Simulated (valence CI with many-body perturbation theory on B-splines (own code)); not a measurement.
**Level structure of Bh LXXV**

Computed by relativistic CI+MBPT: five valence electrons over a frozen Dirac-Fock core [Ar] 3d10, a basis of 9 s, 9 p, 8 d, 6 f, 3 g, 1 h functions for each j, with the one-electron correlation potential Σ1, the two-electron term Σ2, the three-electron term Σ3, Breit, model QED; selected CI, second order for the rest (own B-spline code, finite nucleus).

No measured spectrum was set against this ion. As an estimate, large intervals hold to a few tenths of a per cent, small ones and those within an open d or f shell to about a per cent. Among the levels kept, up to 560 cm⁻¹ of a level comes from second order outside the variational space, and about a tenth of that is noise between levels of different J, which matters for small intervals.

Levels 46 to 62 of 62, with energies above the lowest level, (4s^2 4p1/2^2 4p3/2) J=3/2. "Leading %" is the weight of the configuration and term that name the level; weights of strongly mixed levels are sums over their largest components and can fall short. In the jj column 3d3/2^4 stands for four electrons in 3d with j = 3/2.

```csv
No.,Configuration,Term,J,E (Ry),Leading %,Second component,g,Leading jj
46,4s2 4p 4d2,2D°,5/2,104.10,21,18 % 4s2 4p 4d2 4F°,1.030,4s^2 4p1/2 4d3/2 4d5/2 (87 %)
47,4s2 4p 4d2,2H°,9/2,104.16,44,23 % 4s2 4p 4d2 2G°,0.992,4s^2 4p1/2 4d3/2 4d5/2 (76 %)
48,4s2 4p 4d2,4D°,3/2,104.49,40,18 % 4s2 4p 4d2 2D°,1.127,4s^2 4p1/2 4d3/2 4d5/2 (94 %)
49,4s2 4p 4d2,4P°,1/2,104.69,49,28 % 4s2 4p 4d2 4D°,1.774,4s^2 4p1/2 4d3/2 4d5/2 (99 %)
50,4s2 4p2 4f,4G°,5/2,105.83,39,24 % 4s2 4p2 4f 2D°,0.928,4s^2 4p1/2 4p3/2 4f5/2 (84 %)
51,4s2 4p2 4f,2G°,7/2,105.83,42,38 % 4s2 4p2 4f 4G°,0.944,4s^2 4p1/2 4p3/2 4f5/2 (83 %)
52,4s2 4p2 4f,2G°,7/2,105.94,21,16 % 4s2 4p 4d2 2F°,1.070,4s^2 4p1/2 4p3/2 4f5/2 (53 %)
53,4s2 4p2 4f,4F°,3/2,105.95,44,17 % 4s2 4p2 4f 4D°,0.804,4s^2 4p1/2 4p3/2 4f5/2 (75 %)
54,4s2 4p2 4f,2F°,5/2,106.14,34,9 % 4s2 4p2 4f 4F°,1.013,4s^2 4p1/2 4p3/2 4f5/2 (57 %)
55,4s2 4p2 4f,4F°,3/2,106.22,29,25 % 4s2 4p3 2P°,0.952,4s^2 4p1/2 4p3/2 4f5/2 (50 %)
56,4s2 4p2 4f,2H°,9/2,107.07,40,19 % 4s2 4p2 4f 4G°,1.014,4s^2 4p1/2 4p3/2 4f5/2 (73 %)
57,4s2 4p 4d2,2P°,3/2,107.10,22,18 % 4s2 4p 4d2 4D°,1.273,4s^2 4p1/2 4d3/2 4d5/2 (76 %)
58,4s2 4p2 4f,2F°,5/2,107.24,24,11 % 4s2 4p 4d2 4F°,1.082,4s^2 4p1/2 4d3/2 4d5/2 (48 %)
59,4s2 4p2 4f,2P°,1/2,107.37,64,35 % 4s2 4p2 4f 4D°,0.428,4s^2 4p1/2 4p3/2 4f5/2 (99 %)
60,4s2 4p2 4f,2D°,3/2,107.59,31,19 % 4s2 4p2 4f 4D°,1.113,4s^2 4p1/2 4p3/2 4f5/2 (60 %)
61,4s 4p2 4d2,4F,3/2,107.92,44,23 % 4s 4p2 4d2 6G,0.502,4s 4p1/2^2 4d3/2^2 (99 %)
62,4s2 4p2 4f,4D°,7/2,107.93,17,17 % 4s2 4p 4d2 2F°,1.132,4s^2 4p1/2 4d3/2 4d5/2 (41 %)
```

Where two levels of one J and parity lie close, their mixing, g and order are uncertain.

The calculation behind this needed 5.8 min (wall time) on one thread of AMD EPYC 7R43 (Zen 3). The host was shared with other jobs, which can slow a run.
